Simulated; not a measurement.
Al(H)2(Cl)(HOMe) (CH6AlClO), SMILES CO.[AlH2][Cl] (of its parts, which are bonded in the computed structure), neutral, multiplicity 1.

Coordinates come from a PBE0-D3(BJ)/def2-SVP optimisation.

Two levels are set side by side: PBE/def2-SVPD and CAM-B3LYP/def2-SVPD. Energy differences of separate SCF runs at the same geometry; the states with an electron removed or added have multiplicity 2 and 2. Differences are taken from unrounded values.

| quantity | CAM-B3LYP | PBE | PBE minus CAM-B3LYP |
|---|---|---|---|
| vertical ionisation energy (eV) | 10.01 | 9.39 | -0.62 |
| vertical singlet–triplet gap (eV) | 6.28 | 5.36 | -0.92 |
